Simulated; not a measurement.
Born–Oppenheimer molecular dynamics of Cl₂H₄SSi (8 atoms, charge 0, multiplicity 1). It starts at the highest image of a converged band. Of that band: The profile has 2 maxima (images 1, 6) with wells between them (image 4): this band takes more than one step, which may be the mechanism or a detour left from its start path. Neighbouring images differ by up to 2.5 eV, so the band resolves the path poorly. A vibrational analysis at the climbing image gives one clearly imaginary mode, 1462i cm⁻¹: a first-order saddle point.

Theory: RKS BHLYP-D4/def2-SVP.

```
ensemble                      : NVE (velocity Verlet)
time step                     : 0.5 fs
steps asked                   : 200
starting velocities drawn for : 100 K
seed                          : 10041
```

Frames 0.5 fs apart, positions in Å, forces in eV/Å.

Velocities at 40.0 fs (Å/ps):

```
Si -10.14 -20.39 -10.27
H -2.34 3.97 -49.12
Cl -0.57 4.35 1.61
Cl 3.00 0.52 2.65
H -15.92 -23.76 9.80
S 4.83 10.12 6.64
H -3.28 10.79 5.46
H 64.59 83.97 -41.01
```

```xyz
8
Properties=species:S:1:pos:R:3:forces:R:3 time_fs=40.0 energy_less_start_eV=-2.042 T=2730
Si 0.089 -0.302 -0.165 -0.50 1.08 -0.80
H -0.151 -0.192 1.289 0.23 0.11 -0.24
Cl 2.162 -0.408 -0.579 -1.26 0.06 0.18
Cl -0.872 1.398 -1.168 0.94 -1.72 0.80
H -0.611 -1.509 -0.645 0.27 0.07 -0.23
S 1.294 2.394 1.194 0.45 -1.40 -0.49
H 2.411 1.799 1.675 -0.33 0.05 -0.21
H 1.560 3.461 1.850 0.20 1.75 0.99
8
Properties=species:S:1:pos:R:3:forces:R:3 time_fs=40.5 energy_less_start_eV=-2.082 T=2781
Si 0.084 -0.312 -0.170 -0.37 1.17 -1.12
H -0.152 -0.190 1.264 0.18 0.13 0.15
Cl 2.162 -0.406 -0.578 -1.31 0.02 0.17
Cl -0.870 1.398 -1.167 0.93 -1.76 0.78
H -0.619 -1.520 -0.640 0.27 0.06 -0.26
S 1.296 2.399 1.197 0.51 -0.56 -0.01
H 2.409 1.805 1.677 -0.24 0.01 -0.16
H 1.592 3.505 1.831 0.03 0.93 0.45
8
Properties=species:S:1:pos:R:3:forces:R:3 time_fs=41.0 energy_less_start_eV=-2.089 T=2789
Si 0.079 -0.322 -0.175 -0.24 1.25 -1.47
H -0.153 -0.188 1.240 0.12 0.16 0.55
Cl 2.162 -0.404 -0.577 -1.36 -0.02 0.16
Cl -0.868 1.399 -1.165 0.91 -1.80 0.76
H -0.626 -1.532 -0.636 0.28 0.06 -0.29
S 1.298 2.404 1.201 0.59 0.31 0.39
H 2.406 1.810 1.679 -0.13 -0.04 -0.10
H 1.625 3.551 1.812 -0.17 0.09 -0.01
8
Properties=species:S:1:pos:R:3:forces:R:3 time_fs=41.5 energy_less_start_eV=-2.057 T=2748
Si 0.074 -0.332 -0.180 -0.10 1.32 -1.80
H -0.153 -0.185 1.217 0.06 0.19 0.95
Cl 2.161 -0.402 -0.576 -1.41 -0.05 0.15
Cl -0.867 1.398 -1.164 0.90 -1.84 0.74
H -0.632 -1.544 -0.633 0.27 0.04 -0.31
S 1.301 2.409 1.204 0.65 1.10 0.69
H 2.404 1.815 1.681 -0.01 -0.09 -0.04
H 1.657 3.597 1.794 -0.37 -0.67 -0.38
8
Properties=species:S:1:pos:R:3:forces:R:3 time_fs=42.0 energy_less_start_eV=-1.994 T=2668
Si 0.069 -0.342 -0.186 0.03 1.39 -2.11
H -0.153 -0.182 1.196 0.00 0.21 1.31
Cl 2.160 -0.400 -0.576 -1.45 -0.09 0.14
Cl -0.865 1.398 -1.162 0.88 -1.88 0.71
H -0.638 -1.555 -0.630 0.27 0.03 -0.33
S 1.304 2.414 1.207 0.70 1.77 0.88
H 2.401 1.821 1.683 0.12 -0.14 0.02
H 1.688 3.642 1.775 -0.56 -1.31 -0.63
8
Properties=species:S:1:pos:R:3:forces:R:3 time_fs=42.5 energy_less_start_eV=-1.914 T=2567
Si 0.064 -0.352 -0.192 0.15 1.47 -2.34
H -0.153 -0.178 1.178 -0.04 0.23 1.60
Cl 2.160 -0.397 -0.575 -1.49 -0.12 0.13
Cl -0.863 1.398 -1.161 0.87 -1.91 0.69
H -0.643 -1.566 -0.629 0.27 0.02 -0.35
S 1.306 2.419 1.211 0.72 2.31 0.98
H 2.398 1.825 1.685 0.24 -0.18 0.08
H 1.718 3.684 1.754 -0.72 -1.82 -0.80
8
Properties=species:S:1:pos:R:3:forces:R:3 time_fs=43.0 energy_less_start_eV=-1.832 T=2462
Si 0.058 -0.361 -0.198 0.26 1.55 -2.46
H -0.153 -0.174 1.164 -0.08 0.24 1.79
Cl 2.159 -0.395 -0.574 -1.52 -0.16 0.11
Cl -0.861 1.398 -1.159 0.85 -1.94 0.66
H -0.647 -1.578 -0.628 0.26 0.01 -0.36
S 1.309 2.424 1.214 0.74 2.72 1.00
H 2.396 1.830 1.687 0.34 -0.22 0.14
H 1.747 3.721 1.732 -0.85 -2.20 -0.88
8
Properties=species:S:1:pos:R:3:forces:R:3 time_fs=43.5 energy_less_start_eV=-1.762 T=2372
Si 0.053 -0.371 -0.204 0.35 1.64 -2.47
H -0.153 -0.169 1.154 -0.10 0.23 1.85
Cl 2.158 -0.393 -0.573 -1.56 -0.19 0.10
Cl -0.860 1.397 -1.157 0.83 -1.97 0.63
H -0.651 -1.589 -0.627 0.25 0.00 -0.37
S 1.312 2.430 1.218 0.75 3.01 0.99
H 2.395 1.834 1.689 0.42 -0.24 0.18
H 1.773 3.754 1.707 -0.95 -2.48 -0.91
8
Properties=species:S:1:pos:R:3:forces:R:3 time_fs=44.0 energy_less_start_eV=-1.712 T=2309
Si 0.048 -0.380 -0.210 0.43 1.75 -2.34
H -0.154 -0.163 1.149 -0.10 0.20 1.79
Cl 2.157 -0.391 -0.572 -1.59 -0.23 0.08
Cl -0.858 1.396 -1.156 0.81 -2.00 0.60
H -0.654 -1.600 -0.628 0.24 -0.01 -0.38
S 1.314 2.436 1.222 0.76 3.20 0.94
H 2.394 1.837 1.692 0.47 -0.25 0.20
H 1.797 3.780 1.680 -1.02 -2.67 -0.89
8
Properties=species:S:1:pos:R:3:forces:R:3 time_fs=44.5 energy_less_start_eV=-1.687 T=2277
Si 0.043 -0.389 -0.217 0.48 1.88 -2.10
H -0.155 -0.157 1.148 -0.08 0.15 1.60
Cl 2.156 -0.389 -0.571 -1.62 -0.26 0.07
Cl -0.856 1.395 -1.154 0.78 -2.02 0.57
H -0.657 -1.611 -0.630 0.23 -0.01 -0.38
S 1.317 2.442 1.225 0.79 3.29 0.88
H 2.395 1.840 1.695 0.48 -0.24 0.21
H 1.818 3.800 1.651 -1.07 -2.79 -0.84
8
Properties=species:S:1:pos:R:3:forces:R:3 time_fs=45.0 energy_less_start_eV=-1.687 T=2276
Si 0.038 -0.398 -0.223 0.53 2.02 -1.76
H -0.156 -0.151 1.151 -0.06 0.07 1.31
Cl 2.155 -0.387 -0.570 -1.64 -0.29 0.05
Cl -0.853 1.395 -1.152 0.76 -2.04 0.54
H -0.659 -1.623 -0.633 0.22 -0.01 -0.38
S 1.320 2.448 1.229 0.83 3.29 0.81
H 2.397 1.842 1.699 0.46 -0.21 0.20
H 1.837 3.813 1.620 -1.10 -2.82 -0.77
8
Properties=species:S:1:pos:R:3:forces:R:3 time_fs=45.5 energy_less_start_eV=-1.708 T=2302
Si 0.033 -0.407 -0.230 0.56 2.17 -1.35
H -0.157 -0.144 1.157 -0.03 -0.03 0.96
Cl 2.153 -0.385 -0.570 -1.66 -0.32 0.03
Cl -0.851 1.393 -1.150 0.74 -2.06 0.51
H -0.660 -1.634 -0.636 0.21 -0.01 -0.38
S 1.323 2.455 1.233 0.88 3.21 0.74
H 2.400 1.844 1.703 0.40 -0.16 0.18
H 1.854 3.819 1.587 -1.10 -2.79 -0.68
```

Of the whole run (100 fs, mean temperature of the second half 2561 K): The conserved energy stayed within 0.41 meV per atom of its start (net change -0.11 meV per atom), so the integration is sound. The kinetic energy rose, since the run started high on the potential surface and went downhill. It ends in pieces (Cl2H2Si + H2S), so much of that is their flight and rotation, not heat. A run of 0.1 ps of so small a system gives no equilibrium averages. The orbitals stay closed-shell, which can raise the energy where a bond breaks towards radicals; this wasn't checked here.

Time of the run: 7 min on 2 threads of Arm Neoverse V1 (shared host), peak memory 0.2 GiB.
